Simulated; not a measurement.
Fr3+, configuration [Hg] 6p4. Calculated with a radial shooting solver on a logarithmic mesh with Libxc functionals: scalar-relativistic Kohn-Sham, PBE, spin-unpolarised, spherical densities, point nucleus.

Normalised radial functions P(r) = r R(r), r in bohr:

```
   r/bohr * 4f, o 5p (the largest magnitude, 1.64, reaches the edge; | marks zero, & curves that meet)
   0.0022                             &
  0.00254                             &
 0.002957                             &
 0.003415                             &
 0.003976                             *o
 0.004592                             *o
 0.005345                             *o
 0.006173                             *o
 0.007187                             *o
   0.0083                             * o
 0.009662                             * o
  0.01116                             *  o
  0.01299                             *  o
  0.01512                             *   o
  0.01747                             *   o
  0.02033                             *    o
  0.02348                             *     o
  0.02734                             *     o
  0.03157                             *     o
  0.03675                             *     o
  0.04245                             |*   o
  0.04941                             |*  o
  0.05707                             | &
  0.06644                            o| *
  0.07673                          o  |  *
  0.08932                       o     |    *
   0.1032                     o       |      *
   0.1201                     o       |         *
   0.1387                      o      |            *
   0.1615                         o   |               *
   0.1865                             o                   *
   0.2171                             |     o                *
   0.2507                             |         o              *
   0.2919                             |           o              *
   0.3398                             |          o               *
   0.3924                             |     o                  *
   0.4568                           o |                     *
   0.5276                   o         |                  *
   0.6142            o                |             *
   0.7093        o                    |         *
   0.8257        o                    |      *
   0.9536          o                  |   *
     1.11               o             | *
    1.282                   o         |*
    1.493                       o     *
    1.724                          o  *
    2.007                            o*
    2.318                            o*
    2.698                             &
    3.116                             &
    3.627                             &
    4.189                             &
    4.877                             &
    5.632                             &
    6.557                             &
```

4f: eigenvalue -272.32 eV, 0 radial nodes, <r> = 0.397 bohr, 90 % of the charge inside 0.621 bohr. 5p: eigenvalue -171.46 eV, 3 radial nodes at r = 0.0642, 0.184, 0.442 bohr, <r> = 0.847 bohr, 90 % of the charge inside 1.21 bohr.

The run behind this took 0.17 s (wall time) on one thread (processor not recorded).
